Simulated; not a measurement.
# C2H6BN: which of these isomers lies lowest?

2 of its isomers, all singlets with charge 0: A = `[BH3-][N+]#CC`; B = `CC1BN1`.

Shapes, held fixed at every level: PBE0-D4/def2-TZVP. Programs: an electronic-structure code.

Electronic energies in kJ/mol, without zero-point or thermal terms.

| level | kind | B − A |
| --- | --- | --- |
| SPW92/def2-TZVPP | LDA | -17.9 |
| r2SCAN-D4/def2-TZVPP | meta-GGA | -0.2 |
| PBE0-D4/def2-TZVPP | global hybrid | -15.7 |
| wB97M-V/def2-TZVPP | range-separated hybrid | -12.1 |
| CCSD(T)/def2-TZVPP | coupled cluster or CI | +4.4 |
| CCSD/def2-TZVPP | coupled cluster or CI | +1.6 |
| CCSD(T)/CBS estimate | coupled cluster or CI | -5.3 |

The highest level, CCSD(T)/CBS estimate, puts B lowest of these. CCSD(T)/def2-TZVPP, CCSD/def2-TZVPP (by under 2 kJ/mol) put A lowest. The B − A difference spans -17.9 to +4.4 kJ/mol over the levels. The CBS estimate extrapolates MP2 from def2-TZVPP and def2-QZVPP and adds CCSD(T) − MP2 in the triple-zeta set, cores frozen.

Run times: 12 of the runs behind this (inputs of 10 atoms) took 1.4 s to 3.8 min of wall time each (median 6.3 s), on 2 threads of Arm Neoverse V1 (where recorded), plus one NVIDIA H100 GPU for one of the runs. Some hosts and some GPUs were shared with other jobs. The program was a development build.
